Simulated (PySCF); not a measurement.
Ionisation energy of Cf⁵³⁺ by level of theory

Cf⁵³⁺ [Kr] 4d9 (2D) → Cf⁵⁴⁺ [Kr] 4d8 (3F), as a difference of total energies. All numbers are calculated (PySCF 2.14, the spin-free X2C one-electron Hamiltonian (Gaussian nucleus), in an even-tempered Gaussian basis (18 s from 7.2 bohr⁻², ratio 2.5; 14 p from 9.3 bohr⁻², ratio 2.5; 9 d from 9.3 bohr⁻², ratio 2.5; 4 f from 46 bohr⁻², ratio 2.7; 3 g from 68 bohr⁻², ratio 2.7)). Correlated levels: outer shells: [Ar] 3d10 frozen; virtual orbitals above 40 to 60 times the deepest correlated orbital energy dropped. The calculations carry no spin-orbit coupling.

| method | ionisation energy (eV) |
| --- | --- |
| UHF | 3291.5 |
| r2SCANh | 3292.8 |
| B2PLYP | 3292.4 |
| MP2 (outer shells) | 3292.0 |
| SCS-MP2 (outer shells) | 3291.9 |

Spin-orbit coupling is strong in these open shells (close to jj coupling). The scalar numbers leave it out and a first-order estimate fails, so it can dominate the gap to the real levels.

Breit and QED terms and the two-electron picture change are absent.

For comparison: 3261 ± 5 eV (theoretical estimate listed by NIST; NIST Atomic Spectra Database, ionization energies).
